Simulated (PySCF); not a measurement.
Isomers of C2H8Si2. Gas-phase values, no solvent. One relaxed conformer stands for each flexible species; it need not be the lowest. Strings in code marks are SMILES.

Level of theory: B3LYP-D3(BJ)/def2-TZVP (PySCF). B3LYP has the VWN-RPA correlation part, as in Gaussian. 

| species | dipole moment (D) | LUMO (eV) | HOMO (eV) |
|---|---|---|---|
| `[SiH2]=[SiH]CC` (C–C–Si–Si torsion 20°) | – | -1.89 | -5.58 |
| `CC1[SiH2][SiH2]1` | … | -0.36 | … |
| `C/[SiH]=[SiH]\C` | 1.41 | -1.53 | -5.27 |
| `C1C[SiH2][SiH2]1` | 0.62 | … | -7.24 |
| `[SiH3][SiH]1CC1` | 0.16 | -0.38 | -6.66 |
| `[C@@H]1([SiH3])C[SiH2]1` | 1.04 | -0.20 | … |

**Question.** Complete the blanks.

**Answer.** 
- `CC1[SiH2][SiH2]1`, dipole moment (D): 0.55
- `CC1[SiH2][SiH2]1`, HOMO (eV): -6.43
- `C1C[SiH2][SiH2]1`, LUMO (eV): -0.13
- `[C@@H]1([SiH3])C[SiH2]1`, HOMO (eV): -6.85
